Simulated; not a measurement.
Pm2+, configuration [Kr] 4d10 4f5 5p6 5f2 (not the ground configuration). All-electron calculation, scalar-relativistic Kohn-Sham, r2SCAN, spin-polarised, spherical densities, finite nucleus; open shells are filled with parallel spins first (spin-orbit coupling, left out, can overturn this in heavy ions); meta-GGA in the generalised Kohn-Sham scheme; Fermi nuclear charge, rms radius 4.962 fm. Program: a radial shooting solver on a logarithmic mesh with Libxc functionals.

Radial electron density D(r) = 4 pi r^2 rho(r):

r (bohr)   D(r) (e/bohr)   spin D(r)
0.0008201          2.426  -0.0000525
0.0009624          3.176  -0.0000686
0.00112            4.091  -0.0000881
0.001315           5.321   -0.000114
0.001531           6.804   -0.000146
0.001796           8.772   -0.000187
0.002091           11.11   -0.000236
0.002454           14.15   -0.000299
0.002857           17.68   -0.000371
0.003352           22.16   -0.000461
0.003934           27.49   -0.000565
0.00458            33.34   -0.000675
0.005375           40.29   -0.000799
0.006257           47.50   -0.000916
0.007342           55.44    -0.00103
0.008548           62.90    -0.00111
0.01003            70.09    -0.00114
0.01168            75.66    -0.00111
0.0137             79.52   -0.000976
0.01608            80.87   -0.000741
0.01872            79.77   -0.000437
0.02197            76.75  -0.0000919
0.02558            73.37    0.000155
0.03001            71.24    0.000161
0.03494            72.43   -0.000270
0.041              78.21    -0.00138
0.04774            87.41    -0.00318
0.05602            98.20    -0.00580
0.06574            105.7    -0.00883
0.07653            106.1     -0.0114
0.08981            98.76     -0.0120
0.1046             88.13    -0.00681
0.1227             79.97      0.0139
0.1428             80.08      0.0657
0.1676             87.31       0.185
0.1951             93.08       0.402
0.229              88.56       0.786
0.2687             71.37        1.37
0.3128             51.24        2.11
0.3671             37.81        3.06
0.4274             36.72        4.03
0.5015             41.78        4.89
0.5839             43.17        5.37
0.6852             36.87        5.36
0.7977             26.70        4.91
0.9361             17.15        4.14
1.098              11.49        3.20
1.279              8.891        2.28
1.501              7.054        1.41
1.747              5.134       0.791
2.05               3.076       0.415
2.387              1.604       0.297
2.801             0.7911       0.328
3.261             0.5380       0.410
3.826             0.5000       0.476
4.49              0.4846       0.482
5.227             0.4138       0.414
6.134             0.2842       0.284
7.141             0.1561       0.156
8.381            0.06123      0.0612
9.756            0.01797      0.0180
11.45           0.003308     0.00331
13.33          0.0004331    0.000433

D(r) has 4 maxima, at r = 0.0161, 0.0718, 0.200, 0.561 bohr, and minima at 0.0310, 0.132, 0.401 bohr, inside which lie 1.95, 11.15, 29.17 electrons.

Time and hardware: the run behind this needed 0.31 s of wall time on one thread (processor not recorded).
